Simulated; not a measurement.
Relaxation of Si(Ph)(OMe)3 (intended: SMILES CO[Si](OC)(OC)c1ccccc1; torsions set: C1-O2-Si3-C8 = 90 deg, O2-Si3-C8-C9 = 60 deg; pre-relaxed with GFN2-xTB). Method: PBE0/def2-SVP, restricted.

Input:
```yaml
crystal:
  periodic: [false, false, false]
  atoms:
    - { symbol: C, position_ang: [-1.006981, 2.075749, 2.04762] }
    - { symbol: O, position_ang: [-1.5594, 1.181408, 1.119494] }
    - { symbol: Si, position_ang: [-0.824985, 0.503492, -0.161712] }
    - { symbol: O, position_ang: [-1.933266, -0.392669, -0.934908] }
    - { symbol: C, position_ang: [-3.265008, -0.059191, -1.226589] }
    - { symbol: O, position_ang: [-0.235553, 1.779604, -1.004832] }
    - { symbol: C, position_ang: [0.528663, 1.749059, -2.18012] }
    - { symbol: C, position_ang: [0.55409, -0.718526, 0.249358] }
    - { symbol: C, position_ang: [0.404389, -2.0974, 0.129772] }
    - { symbol: C, position_ang: [1.438782, -2.960246, 0.44463] }
    - { symbol: C, position_ang: [2.650911, -2.459482, 0.888737] }
    - { symbol: C, position_ang: [2.820777, -1.091356, 1.014302] }
    - { symbol: C, position_ang: [1.781619, -0.2351, 0.696792] }
    - { symbol: H, position_ang: [-0.532904, 2.916066, 1.538734] }
    - { symbol: H, position_ang: [-1.818856, 2.439214, 2.678186] }
    - { symbol: H, position_ang: [-0.264063, 1.568696, 2.667667] }
    - { symbol: H, position_ang: [-3.779958, 0.275878, -0.3259] }
    - { symbol: H, position_ang: [-3.750369, -0.953868, -1.618173] }
    - { symbol: H, position_ang: [-3.307843, 0.735992, -1.974169] }
    - { symbol: H, position_ang: [-0.014897, 1.249215, -2.984727] }
    - { symbol: H, position_ang: [0.736007, 2.780837, -2.466177] }
    - { symbol: H, position_ang: [1.46931, 1.218691, -2.013966] }
    - { symbol: H, position_ang: [-0.539449, -2.486736, -0.218479] }
    - { symbol: H, position_ang: [1.301074, -4.027565, 0.344373] }
    - { symbol: H, position_ang: [3.460301, -3.131684, 1.135429] }
    - { symbol: H, position_ang: [3.764271, -0.692291, 1.359543] }
    - { symbol: H, position_ang: [1.923174, 0.832526, 0.795472] }
basis:
  gaussian: { orbitals: def2-SVP }
hamiltonian:
  xc: pbe0
magnetization:
  spin_polarized: false
relax:
  f_tol: 0.004
  max_steps: 150
  escape_saddle: false
```

Output:

```
[...]
these checks for a lower state are left out or cut short: starts, cluster_reference, orbital_swaps, neighbouring_geometries, increment
integrals: 0.59 GiB planned
2861 factors; integrals over basis functions are off by at most 4.0e-4 eV
mean field: 2.40 GiB planned
mean field -23547.78125203 eV, -865.3649997526 hartree, gradient 9.4e-6 eV, S^2 0.000000; 0 other end points of the search recorded, 0 dependent functions left out
the calculation of the forces begins
reference -23547.78129378 eV, -865.3650012871 hartree; 53, 53 occupied and 203, 203 virtual orbitals, 2861 factors
relax step   9: F+E_penalty+E_count = -23547.78125203 eV  Δ(F+E_penalty+E_count) = -1.215e-4 eV  max|allowed force component| = 1.754e-2 eV/Å  Δτ_max = 0.0250 Å  (32 SCF iters, accepted)
these checks for a lower state are left out or cut short: starts, cluster_reference, orbital_swaps, neighbouring_geometries, increment
integrals: 0.59 GiB planned
2861 factors; integrals over basis functions are off by at most 4.1e-4 eV
mean field: 2.40 GiB planned
mean field -23547.78129166 eV, -865.3650012090 hartree, gradient 1.5e-5 eV, S^2 0.000000; 0 other end points of the search recorded, 0 dependent functions left out
the calculation of the forces begins
reference -23547.78133339 eV, -865.3650027427 hartree; 53, 53 occupied and 203, 203 virtual orbitals, 2861 factors
relax step  10: F+E_penalty+E_count = -23547.78129166 eV  Δ(F+E_penalty+E_count) = -3.963e-5 eV  max|allowed force component| = 1.240e-2 eV/Å  Δτ_max = 0.0146 Å  (25 SCF iters, accepted)
these checks for a lower state are left out or cut short: starts, cluster_reference, orbital_swaps, neighbouring_geometries, increment
integrals: 0.59 GiB planned
2861 factors; integrals over basis functions are off by at most 4.1e-4 eV
mean field: 2.40 GiB planned
mean field -23547.78133358 eV, -865.3650027494 hartree, gradient 9.8e-6 eV, S^2 0.000000; 0 other end points of the search recorded, 0 dependent functions left out
the calculation of the forces begins
reference -23547.78137531 eV, -865.3650042830 hartree; 53, 53 occupied and 203, 203 virtual orbitals, 2861 factors
relax step  11: F+E_penalty+E_count = -23547.78133358 eV  Δ(F+E_penalty+E_count) = -4.192e-5 eV  max|allowed force component| = 1.093e-2 eV/Å  Δτ_max = 0.0036 Å  (24 SCF iters, accepted)
these checks for a lower state are left out or cut short: starts, cluster_reference, orbital_swaps, neighbouring_geometries, increment
integrals: 0.59 GiB planned
2861 factors; integrals over basis functions are off by at most 4.1e-4 eV
mean field: 2.40 GiB planned
mean field -23547.78135887 eV, -865.3650036792 hartree, gradient 1.0e-5 eV, S^2 0.000000; 0 other end points of the search recorded, 0 dependent functions left out
the calculation of the forces begins
reference -23547.78140060 eV, -865.3650052125 hartree; 53, 53 occupied and 203, 203 virtual orbitals, 2861 factors
relax step  12: F+E_penalty+E_count = -23547.78135887 eV  Δ(F+E_penalty+E_count) = -2.530e-5 eV  max|allowed force component| = 6.363e-3 eV/Å  Δτ_max = 0.0059 Å  (25 SCF iters, accepted)
these checks for a lower state are left out or cut short: starts, cluster_reference, orbital_swaps, neighbouring_geometries, increment
integrals: 0.59 GiB planned
2861 factors; integrals over basis functions are off by at most 4.1e-4 eV
mean field: 2.40 GiB planned
mean field evaluation 96: about -23547.7814 eV, gradient 2.0e-4 eV
mean field -23547.78137314 eV, -865.3650042034 hartree, gradient 1.7e-5 eV, S^2 0.000000; 0 other end points of the search recorded, 0 dependent functions left out
the calculation of the forces begins
reference -23547.78141486 eV, -865.3650057365 hartree; 53, 53 occupied and 203, 203 virtual orbitals, 2861 factors
relax step  13: F+E_penalty+E_count = -23547.78137314 eV  Δ(F+E_penalty+E_count) = -1.426e-5 eV  max|allowed force component| = 4.533e-3 eV/Å  Δτ_max = 0.0048 Å  (24 SCF iters, accepted)
these checks for a lower state are left out or cut short: starts, cluster_reference, orbital_swaps, neighbouring_geometries, increment
integrals: 0.59 GiB planned
2861 factors; integrals over basis functions are off by at most 4.1e-4 eV
mean field: 2.40 GiB planned
mean field -23547.78138063 eV, -865.3650044788 hartree, gradient 1.7e-5 eV, S^2 0.000000; 0 other end points of the search recorded, 0 dependent functions left out
the calculation of the forces begins
reference -23547.78142235 eV, -865.3650060117 hartree; 53, 53 occupied and 203, 203 virtual orbitals, 2861 factors
relax step  14: F+E_penalty+E_count = -23547.78138063 eV  Δ(F+E_penalty+E_count) = -7.494e-6 eV  max|allowed force component| = 4.016e-3 eV/Å  Δτ_max = 0.0054 Å  (24 SCF iters, accepted)
these checks for a lower state are left out or cut short: starts, cluster_reference, orbital_swaps, neighbouring_geometries, increment
integrals: 0.59 GiB planned
2861 factors; integrals over basis functions are off by at most 4.1e-4 eV
mean field: 2.40 GiB planned
mean field -23547.78138551 eV, -865.3650046579 hartree, gradient 7.9e-6 eV, S^2 0.000000; 0 other end points of the search recorded, 0 dependent functions left out
the calculation of the forces begins
reference -23547.78142722 eV, -865.3650061908 hartree; 53, 53 occupied and 203, 203 virtual orbitals, 2861 factors
relax step  15: F+E_penalty+E_count = -23547.78138551 eV  Δ(F+E_penalty+E_count) = -4.874e-6 eV  max|allowed force component| = 2.552e-3 eV/Å  Δτ_max = 0.0038 Å  (24 SCF iters, accepted)
integrals: 0.59 GiB planned
2861 factors; integrals over basis functions are off by at most 4.1e-4 eV
mean field: 2.40 GiB planned
mean field evaluation 128: about -23547.7814 eV, gradient 2.6e-5 eV
mean field -23547.78138551 eV, -865.3650046579 hartree, gradient 7.9e-6 eV, S^2 0.000000; 1 other end points of the search recorded, 0 dependent functions left out
the calculation of the forces begins
reference -23547.78142722 eV, -865.3650061908 hartree; 53, 53 occupied and 203, 203 virtual orbitals, 2861 factors
Total energy: -23547.78142722 eV, -865.3650061908 hartree
Atom 0 at    -1.108315     2.044602     2.045613 Å, force    -0.000575    -0.000794     0.000010 eV/Å
Atom 1 at    -1.583577     1.067398     1.163007 Å, force    -0.000490     0.000907     0.002291 eV/Å
Atom 2 at    -0.794425     0.453583    -0.149873 Å, force    -0.002511    -0.002552    -0.000015 eV/Å
Atom 3 at    -1.909303    -0.404088    -1.008076 Å, force     0.001850     0.002321     0.000941 eV/Å
Atom 4 at    -3.234065    -0.010046    -1.254214 Å, force    -0.000644    -0.000451    -0.000148 eV/Å
Atom 5 at    -0.207134     1.784022    -0.947758 Å, force    -0.000030     0.002524    -0.000596 eV/Å
Atom 6 at     0.513656     1.774023    -2.148959 Å, force     0.001329    -0.000760    -0.000860 eV/Å
Atom 7 at     0.590414    -0.723584     0.244930 Å, force    -0.001587    -0.000223    -0.000437 eV/Å
Atom 8 at     0.399759    -2.113405     0.197130 Å, force     0.000830     0.000384    -0.000963 eV/Å
Atom 9 at     1.434978    -2.988059     0.522216 Å, force    -0.000131    -0.000041     0.000164 eV/Å
Atom 10 at     2.680653    -2.486574     0.899782 Å, force     0.000377    -0.000476    -0.000284 eV/Å
Atom 11 at     2.890577    -1.108807     0.947219 Å, force    -0.000584     0.000332     0.001597 eV/Å
Atom 12 at     1.853784    -0.236326     0.618983 Å, force     0.001540     0.000127    -0.001278 eV/Å
Atom 13 at    -0.735736     2.934197     1.509024 Å, force     0.000119    -0.000204    -0.000368 eV/Å
Atom 14 at    -1.932105     2.357344     2.705737 Å, force     0.000135    -0.000071    -0.000125 eV/Å
Atom 15 at    -0.292944     1.656969     2.683363 Å, force    -0.000090     0.000115     0.000002 eV/Å
Atom 16 at    -3.717096     0.382487    -0.343806 Å, force     0.000964    -0.000075    -0.000581 eV/Å
Atom 17 at    -3.803500    -0.884383    -1.604797 Å, force     0.000084     0.000396     0.000294 eV/Å
Atom 18 at    -3.286008     0.768265    -2.035811 Å, force    -0.000054    -0.001045     0.000763 eV/Å
Atom 19 at    -0.088889     1.379337    -2.986084 Å, force    -0.000111     0.000030     0.000165 eV/Å
Atom 20 at     0.805489     2.806397    -2.396396 Å, force     0.000308    -0.000621     0.000372 eV/Å
Atom 21 at     1.433424     1.165598    -2.077117 Å, force     0.000181     0.000004    -0.000775 eV/Å
Atom 22 at    -0.573434    -2.508124    -0.106124 Å, force    -0.000107     0.000116    -0.000169 eV/Å
Atom 23 at     1.270739    -4.067903     0.479072 Å, force     0.000035     0.000003     0.000104 eV/Å
Atom 24 at     3.492608    -3.172608     1.154904 Å, force    -0.000128     0.000031    -0.000053 eV/Å
Atom 25 at     3.867197    -0.713091     1.237820 Å, force    -0.000041     0.000016    -0.000127 eV/Å
Atom 26 at     2.033091     0.843089     0.650569 Å, force    -0.000671     0.000005     0.000075 eV/Å
Dipole moment:     0.170769     0.078228    -0.061469 e Å
```

Vibrations at the relaxed geometry, end of the output:

```
Atom 22 at    -0.573434    -2.508125    -0.106124 Å, force    -0.000175     0.000112    -0.000172 eV/Å
Atom 23 at     1.270738    -4.067903     0.479072 Å, force     0.000037     0.000001     0.000102 eV/Å
Atom 24 at     3.492608    -3.172608     1.154905 Å, force    -0.000141     0.000011    -0.000066 eV/Å
Atom 25 at     3.867197    -0.713091     1.237820 Å, force    -0.000023     0.000004    -0.000158 eV/Å
Atom 26 at     2.033091     0.843089     0.650570 Å, force    -0.000874     0.000207     0.000371 eV/Å
Dipole moment:     0.170773     0.078240    -0.061476 e Å
Vibrations: 33.54 43.01 56.93 68.89 70.28 75.01 91.67 98.28 103.39 136.00 159.92 198.39 246.35 270.01 291.67 362.47 392.19 410.45 474.62 496.21 629.49 664.72 728.22 764.49 768.61 829.16 851.41 883.88 957.72 1014.91 1015.88 1034.46 1059.35 1100.70 1155.49 1171.22 1172.07 1174.08 1179.55 1181.77 1182.67 1183.65 1196.48 1222.27 1223.65 1236.32 1322.32 1386.24 1466.95 1468.31 1470.57 1474.84 1475.54 1477.10 1478.21 1479.28 1480.34 1481.63 1522.56 1652.64 1678.20 3019.13 3020.30 3029.29 3099.88 3103.58 3115.72 3135.60 3136.53 3142.94 3187.90 3200.08 3209.73 3218.10 3225.31 cm⁻¹, zero-point energy 6.002093 eV
```

Outcome: the intended bonds are there; minimum. Bonds are judged by distance (1.2 times the sum of covalent radii, 1.32 for bridging hydrogen, 1.5 where pieces are held stiffly; atoms across a flat four-ring of two O, N, S or halogen bridges, and doubly bridged s-block atoms, are not joined).
